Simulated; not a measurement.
Ionisation ladder of bromine, from Br I to Br XXII. Each ion is in the ground configuration listed by NIST, and IE = E(next ion) - E(this ion). Calculated with a radial shooting solver on a logarithmic mesh with Libxc functionals: non-relativistic Kohn-Sham, PBE, spin-polarised, spherical densities, point nucleus; open shells are filled with parallel spins first.

| species | configuration | E (hartree) | IE, Delta-SCF (eV) | <r> HOMO (bohr) | IE, NIST (eV) | kind | error (eV) |
|---|---|---|---|---|---|---|---|
| Br I | [Ar] 3d10 4s2 4p5 | -2573.78331 | 11.881 | 2.12 | 11.814 | exp. | +0.067 |
| Br II | [Ar] 3d10 4s2 4p4 | -2573.34669 | 21.256 | 1.99 | 21.591 | exp. | -0.335 |
| Br III | [Ar] 3d10 4s2 4p3 | -2572.56556 | 35.071 | 1.85 | 34.87 | exp. | +0.200 |
| Br IV | [Ar] 3d10 4s2 4p2 | -2571.27672 | 46.807 | 1.77 | 47.78 | exp. | -0.975 |
| Br V | [Ar] 3d10 4s2 4p1 | -2569.55659 | 58.952 | 1.70 | 59.60 | exp. | -0.643 |
| Br VI | [Ar] 3d10 4s2 | -2567.39013 | 86.664 | 1.49 | 87.39 | exp. | -0.726 |
| Br VII | [Ar] 3d10 4s1 | -2564.20529 | 102.67 | 1.45 | 103.0 | semi-emp. | -0.4 |
| Br VIII | [Ar] 3d10 | -2560.43229 | 193.64 | 0.573 | 192.6 | exp. | +1.0 |
| Br IX | [Ar] 3d9 | -2553.31624 | 228.31 | 0.556 | 224 | theory | +4.3 |
| Br X | [Ar] 3d8 | -2544.92600 | 264.65 | 0.540 | 261 | theory | +3.6 |
| Br XI | [Ar] 3d7 | -2535.20038 | 302.53 | 0.526 | 301 | theory | +1.5 |
| Br XII | [Ar] 3d6 | -2524.08243 | 341.85 | 0.512 | 338 | theory | +3.8 |
| Br XIII | [Ar] 3d5 | -2511.51982 | 395.08 | 0.494 | 393 | theory | +2.1 |
| Br XIV | [Ar] 3d4 | -2497.00105 | 438.91 | 0.482 | 436 | theory | +2.9 |
| Br XV | [Ar] 3d3 | -2480.87148 | 484.16 | 0.471 | 481 | theory | +3.2 |
| Br XVI | [Ar] 3d2 | -2463.07887 | 530.75 | 0.461 | 530 | theory | +0.7 |
| Br XVII | [Ar] 3d1 | -2443.57423 | 578.56 | 0.452 | 577 | theory | +1.6 |
| Br XVIII | [Ar] | -2422.31261 | 716.24 | 0.487 | 716 | semi-emp. | -0.1 |
| Br XIX | [Ne] 3s2 3p5 | -2395.99112 | 760.77 | 0.481 | 761 | semi-emp. | -0.2 |
| Br XX | [Ne] 3s2 3p4 | -2368.03340 | 805.04 | 0.476 | 810 | semi-emp. | -4.8 |
| Br XXI | [Ne] 3s2 3p3 | -2338.44885 | 864.58 | 0.468 | 870 | semi-emp. | -5.4 |
| Br XXII | [Ne] 3s2 3p2 | -2306.67618 | 911.75 | 0.463 | 921 | semi-emp. | -9.0 |

Reference values: NIST Atomic Spectra Database (exp. = measured, semi-emp. = semi-empirical, theory = theoretical value adopted there). Errors are taken from the NIST values before rounding. The ionisation energy per charge of the ion left behind rises most, in proportion, at Br VIII ([Ar] 3d10), from 14.667 to 24.205 eV. Against the entries that are not theoretical the mean signed error is -0.5 % and the largest -2.0 %. Open shells are spherical and high-spin; term and fine-structure splittings are not resolved.

Time and hardware: 23 timed runs behind this took 0.08 to 0.15 s of wall time each (median 0.1 s), on one thread (processor not recorded).
